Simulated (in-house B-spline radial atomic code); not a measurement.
# Two electrons outside the [Rn] 5f14 core: Bh5+

Computed with an all-electron radial atomic-structure program (B-spline basis): configuration interaction (CI) of the two valence electrons in the field of the frozen Dirac-Fock core, alone and with many-body perturbation theory for the core (screened one- and two-electron correlation potentials), Breit and QED terms; no-pair Dirac Hamiltonian, finite nucleus. Labels give the configuration (outer n counted up each series) and the leading LS term, or the jj pair where no LS term holds 70 %.

The lowest nd levels tend to come out too strongly bound in this method, by some 0.05 to 0.2 eV for each d electron where measurements exist, which shifts their lines and rates.

Excitation energies (cm⁻¹):

```json
{"level": "6d2 3F2", "purity of the LS term": "0.799", "CI alone": "0", "CI + MBPT + Breit + QED": "0", "Landé g of the LS mixture": "0.74"}
{"level": "6d2 3P0", "purity of the LS term": "0.823", "CI alone": "14576", "CI + MBPT + Breit + QED": "14943", "Landé g of the LS mixture": "-"}
{"level": "6d2 3F3", "purity of the LS term": "0.997", "CI alone": "14480", "CI + MBPT + Breit + QED": "16727", "Landé g of the LS mixture": "1.08"}
{"level": "6d2 (3/2,5/2)2", "purity of the LS term": "0.443 (1D)", "CI alone": "20821", "CI + MBPT + Breit + QED": "23357", "Landé g of the LS mixture": "1.14"}
{"level": "6d2 (3/2,5/2)4", "purity of the LS term": "0.577 (3F)", "CI alone": "22659", "CI + MBPT + Breit + QED": "25489", "Landé g of the LS mixture": "1.14"}
{"level": "6d2 3P1", "purity of the LS term": "0.997", "CI alone": "25028", "CI + MBPT + Breit + QED": "27053", "Landé g of the LS mixture": "1.50"}
{"level": "6d2 (5/2,5/2)4", "purity of the LS term": "0.576 (1G)", "CI alone": "?", "CI + MBPT + Breit + QED": "?", "Landé g of the LS mixture": "?"}
{"level": "6d2 (5/2,5/2)2", "purity of the LS term": "0.513 (3P)", "CI alone": "36727", "CI + MBPT + Breit + QED": "41424", "Landé g of the LS mixture": "1.27"}
{"level": "6d7s 3D1", "purity of the LS term": "1.0", "CI alone": "38229", "CI + MBPT + Breit + QED": "43523", "Landé g of the LS mixture": "0.50"}
{"level": "6d7s 3D2", "purity of the LS term": "0.72", "CI alone": "42730", "CI + MBPT + Breit + QED": "48460", "Landé g of the LS mixture": "1.16"}
{"level": "6d2 1S0", "purity of the LS term": "0.829", "CI alone": "53863", "CI + MBPT + Breit + QED": "60264", "Landé g of the LS mixture": "-"}
{"level": "6d7s 3D3", "purity of the LS term": "1.0", "CI alone": "54870", "CI + MBPT + Breit + QED": "62603", "Landé g of the LS mixture": "1.33"}
{"level": "6d7s 1D2", "purity of the LS term": "0.844", "CI alone": "65232", "CI + MBPT + Breit + QED": "73276", "Landé g of the LS mixture": "1.03"}
{"level": "7s2 1S0", "purity of the LS term": "0.991", "CI alone": "89369", "CI + MBPT + Breit + QED": "100033", "Landé g of the LS mixture": "-"}
{"level": "6d7p 3F°2", "purity of the LS term": "0.724", "CI alone": "105516", "CI + MBPT + Breit + QED": "114587", "Landé g of the LS mixture": "0.77"}
{"level": "6d7p (3/2,1/2)°1", "purity of the LS term": "0.566 (3D)", "CI alone": "112047", "CI + MBPT + Breit + QED": "120185", "Landé g of the LS mixture": "0.79"}
{"level": "6d7p (5/2,1/2)°2", "purity of the LS term": "0.407 (3D)", "CI alone": "127686", "CI + MBPT + Breit + QED": "137529", "Landé g of the LS mixture": "1.26"}
{"level": "6d7p (5/2,1/2)°3", "purity of the LS term": "0.529 (3F)", "CI alone": "?", "CI + MBPT + Breit + QED": "?", "Landé g of the LS mixture": "?"}
{"level": "7s7p 3P°0", "purity of the LS term": "1.0", "CI alone": "141858", "CI + MBPT + Breit + QED": "157639", "Landé g of the LS mixture": "-"}
{"level": "7s7p (1/2,1/2)°1", "purity of the LS term": "0.571 (3P)", "CI alone": "147946", "CI + MBPT + Breit + QED": "161561", "Landé g of the LS mixture": "1.17"}
```

Q: Where does 6d7p (5/2,1/2)°3 lie?

A: 128282 cm⁻¹ in CI alone and 138852 cm⁻¹ with all corrections; g = 1.12.

Q: Where does 6d2 (5/2,5/2)4 lie?

A: 36405 cm⁻¹ in CI alone and 40626 cm⁻¹ with all corrections; g = 1.11.

Q: What is the first ionisation energy?

A: 62.613 eV to the 6d3/2 state of the next ion (60.49 eV from CI alone). NIST lists 62.1 ± 0.5 eV (semi-empirical).

Some electric-dipole lines (reduced elements in atomic units, length form; vacuum wavelengths from the computed energies):

```tsv
upper	lower	D bare (size)	D with core polarisation (size)	λ (nm)	A (s⁻¹)
6d7p 3F°2	6d2 3F2	1.95	1.64	87.27	1.6e+09
6d7p 3F°2	6d2 3F3	0.00972	0.00579	102.19	1.3e+04
6d7p (3/2,1/2)°1	6d2 3F2	1.72	1.45	83.205	2.5e+09
6d7p (3/2,1/2)°1	6d2 3P0	0.982	0.834	95.019	5.5e+08
6d7p (5/2,1/2)°2	6d2 3F2	0.193	0.164	72.712	2.8e+07
6d7p (5/2,1/2)°2	6d2 3F3	1.5	1.26	82.78	1.1e+09
7s7p (1/2,1/2)°1	6d2 3F2	0.481	0.433	61.896	5.3e+08
7s7p (1/2,1/2)°1	6d2 3P0	0.335	0.284	68.204	1.7e+08
```

Weak lines are less accurate than strong ones.

Cost: the calculation behind this took 4.5 min on one thread (processor not recorded).
